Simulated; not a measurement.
The gradient vanishes at this geometry of SbBr3 (point group C3v).

```xyz
4

Sb     0.0504     0.0831     0.8929
Br     0.5191    -2.1861    -0.1269
Br     1.5870     1.5051    -0.5304
Br    -2.1565     0.5980    -0.2356
```
Charge 0, spin multiplicity 1.

Q: Is this stationary point a minimum or a saddle point for B3LYP (VWN5)/def2-TZVP with def2 ECPs, restricted as run? Give the evidence from the Hessian.

A: Minimum. Harmonic wavenumbers (cm⁻¹): 73, 73, 96, 236, 236, 244.
